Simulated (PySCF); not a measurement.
# A series of related molecules

Level of theory: TDDFT LC-wPBE/def2-SVPD circular dichroism and optical rotation, one conformer, gas phase (PySCF). Geometry: GFN2-xTB.

Each molecule in one low-energy conformer. The parent is C[Se@@](=O)[C@@H]1C=CC1.

The molecule is flexible and this is one conformer; a measurement averages over conformers. The calculation is non-relativistic, which matters for the atoms heavier than Zn.

(1) How does the specific rotation at 589.3 nm (origin-invariant length gauge) change along this series?
- C[Se@@](=O)[C@@H]1C=CC1 (base)
- C[Se@](=O)[C@@H]1C=CC1 (diastereomer)

## Answers

(1) 
| molecule | [α]589 (deg dm⁻¹ (g/mL)⁻¹) | S1 (eV) | R(S1), velocity form (10⁻⁴⁰ esu² cm²) |
| --- | --- | --- | --- |
| C[Se@@](=O)[C@@H]1C=CC1 | +22.1 | 5.57 | +12.7 |
| C[Se@](=O)[C@@H]1C=CC1 | -239.6 | 5.69 | -109.2 |

The specific rotation at 589.3 nm (origin-invariant length gauge) is lowest for C[Se@](=O)[C@@H]1C=CC1 and highest for C[Se@@](=O)[C@@H]1C=CC1.

Time and hardware: two timed runs behind this (inputs of 15 atoms) took 2.1 min of wall time each, on one thread of Arm Neoverse V1. The hosts were shared with other jobs.
